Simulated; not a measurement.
```xyz
10

C     0.0106   -1.3183    0.6471
Si   -0.1008    0.3983   -0.0189
O    -0.5402    0.4905   -1.5911
F    -1.2309    1.1751    0.8096
S     1.7862    1.3375    0.1931
H     0.3597   -1.3106    1.6823
H     0.7029   -1.9170    0.0522
H    -0.9707   -1.7989    0.6237
H    -1.4755    0.5865   -1.7794
H     1.4585    2.3571   -0.6185
```

Total charge 0; spin multiplicity 1.

Q: List the B3LYP/def2-TZVPP orbital energies in eV. (An estimate is asked.)

A: The calculation gave: Occupied: -2417.79, -1800.59, -671.37, -520.89, -276.67, -215.84, -160.39, -160.30, -160.20, -144.89, -100.26, -100.23, -100.17, -32.38, -27.84, -20.25, -19.38, -15.46, -14.06, -12.54, -12.33, -11.91, -11.47, -11.19, -10.52, -9.95, -9.87, -8.57, -7.43. Lowest empty: 0.15, 0.30, 1.35, 1.56, 1.67, 2.28, 2.76, 2.95.

B3LYP here is the variant with VWN-RPA as its local correlation; programs differ in this.
